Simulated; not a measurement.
```yaml
crystal:
  periodic: [false, false, false]
  atoms:
    - {symbol: Mn, position_ang: [0.006245, -0.008612, 1.606703]}
    - {symbol: H, position_ang: [-0.053608, -0.017686, 3.169240]}
    - {symbol: P, position_ang: [0.029255, 0.002977, -0.659975]}
    - {symbol: C, position_ang: [-0.846018, -1.418381, -1.446084]}
    - {symbol: C, position_ang: [-0.802971, 1.458266, -1.430821]}
    - {symbol: C, position_ang: [1.658277, -0.017062, -1.524245]}
    - {symbol: H, position_ang: [-0.832596, -1.347711, -2.552634]}
    - {symbol: H, position_ang: [-1.895375, -1.438267, -1.092166]}
    - {symbol: H, position_ang: [-0.358253, -2.361442, -1.130576]}
    - {symbol: H, position_ang: [-1.851266, 1.505631, -1.076348]}
    - {symbol: H, position_ang: [-0.287275, 2.382873, -1.105300]}
    - {symbol: H, position_ang: [-0.791684, 1.399157, -2.538088]}
    - {symbol: H, position_ang: [2.249800, 0.868337, -1.220290]}
    - {symbol: H, position_ang: [2.222881, -0.922714, -1.228834]}
    - {symbol: H, position_ang: [1.524623, -0.009844, -2.624589]}
    - {symbol: C, position_ang: [1.826862, -0.023436, 1.617229]}
    - {symbol: O, position_ang: [2.989768, -0.032478, 1.597666]}
    - {symbol: C, position_ang: [-1.806896, 0.008542, 1.476721]}
    - {symbol: O, position_ang: [-2.965141, 0.020106, 1.354157]}
    - {symbol: C, position_ang: [0.013807, 1.751423, 2.033867]}
    - {symbol: O, position_ang: [0.017109, 2.856480, 2.397777]}
    - {symbol: C, position_ang: [-0.016114, -1.773478, 2.012942]}
    - {symbol: O, position_ang: [-0.031430, -2.882699, 2.363648]}
basis:
  gaussian: {orbitals: def2-mTZVP, point_charges: [{charge: 2.00, position_ang: [6.893, 0.633, 0.586]}]}
total_charge: -1
magnetization: {spin_polarized: true, initial_magnetization: 1}
hamiltonian: {xc: {name: B3LYP}}
scf: {omitted_lower_state_checks: [starts]}
output: {forces: true}
```

```sh
$ dft run in.yaml --threads 6 --pin off --events-out ev --progress --plain --max-ram 7833MiB
```

Shortened log:

```
Functional definition: B3LYP
2962 factors; integrals over basis functions are off by at most 1.1e-3 eV
mean field evaluation 1: about -56208.7032 eV, gradient 8.0e1 eV
mean field evaluation 2: about -56005.9102 eV, gradient 2.2e2 eV
mean field evaluation 4: about -56207.5375 eV, gradient 9.8e1 eV
mean field evaluation 8: about -56232.5039 eV, gradient 8.0e-1 eV
mean field evaluation 16: about -56232.6063 eV, gradient 9.7e-2 eV
mean field evaluation 32: about -56232.6083 eV, gradient 2.9e-6 eV
mean field -56232.60827355 eV, -2066.5102382219 hartree, gradient 2.9e-6 eV, S^2 0.767835; 0 other end points of the search recorded, 0 dependent functions left out
reference -56232.60868930 eV, -2066.5102535006 hartree; 63, 62 occupied and 251, 252 virtual orbitals, 2962 factors
Total energy: -56232.60868930 eV, -2066.5102535006 hartree
Atom 0 at     0.006245    -0.008612     1.606703 Å, force    -0.674498     0.146935     0.954468 eV/Å
Atom 1 at    -0.053608    -0.017686     3.169240 Å, force    -0.036055     0.007871     0.043486 eV/Å
Atom 2 at     0.029255     0.002977    -0.659975 Å, force    -0.440184    -0.042134     0.123778 eV/Å
Atom 3 at    -0.846018    -1.418381    -1.446084 Å, force    -0.268322    -0.307076    -0.398307 eV/Å
Atom 4 at    -0.802971     1.458266    -1.430821 Å, force    -0.236187     0.325614    -0.380711 eV/Å
Atom 5 at     1.658277    -0.017062    -1.524245 Å, force     0.634640    -0.023846    -0.509741 eV/Å
Atom 6 at    -0.832596    -1.347711    -2.552634 Å, force    -0.083049    -0.133158     0.473240 eV/Å
Atom 7 at    -1.895375    -1.438267    -1.092166 Å, force     0.525629    -0.031262    -0.238513 eV/Å
Atom 8 at    -0.358253    -2.361442    -1.130576 Å, force    -0.278370     0.458215    -0.188951 eV/Å
Atom 9 at    -1.851266     1.505631    -1.076348 Å, force     0.531712     0.014364    -0.236538 eV/Å
Atom 10 at    -0.287275     2.382873    -1.105300 Å, force    -0.295041    -0.441438    -0.195369 eV/Å
Atom 11 at    -0.791684     1.399157    -2.538088 Å, force    -0.077959     0.125187     0.474969 eV/Å
Atom 12 at     2.249800     0.868337    -1.220290 Å, force    -0.039626    -0.361196    -0.140384 eV/Å
Atom 13 at     2.222881    -0.922714    -1.228834 Å, force    -0.161784     0.421383    -0.135812 eV/Å
Atom 14 at     1.524623    -0.009844    -2.624589 Å, force     0.201081     0.004842     0.389661 eV/Å
Atom 15 at     1.826862    -0.023436     1.617229 Å, force    -2.945860    -0.027263     0.033135 eV/Å
Atom 16 at     2.989768    -0.032478     1.597666 Å, force     5.435815     0.157993    -0.209902 eV/Å
Atom 17 at    -1.806896     0.008542     1.476721 Å, force    -0.463312    -0.016938     0.007630 eV/Å
Atom 18 at    -2.965141     0.020106     1.354157 Å, force    -0.083182     0.006214    -0.011938 eV/Å
Atom 19 at     0.013807     1.751423     2.033867 Å, force    -0.020921     0.785828     0.083574 eV/Å
Atom 20 at     0.017109     2.856480     2.397777 Å, force     0.057427    -0.647024    -0.128639 eV/Å
Atom 21 at    -0.016114    -1.773478     2.012942 Å, force    -0.014557    -1.035542     0.132428 eV/Å
Atom 22 at    -0.031430    -2.882699     2.363648 Å, force     0.053408     0.804997    -0.164298 eV/Å
Dipole moment:    -1.685888    -0.097984    -1.082752 e Å
Checks for a lower state left out: starts
```

Hardware: 6 threads of Intel Xeon on a shared host. Wall time 56 s, peak host memory 2.2 GiB.

B3LYP takes the VWN-RPA correlation. The highest occupied level of an anion often lies above zero with these methods, and sets without diffuse functions describe the outer electron poorly.

The dipole of an ion depends on the origin.
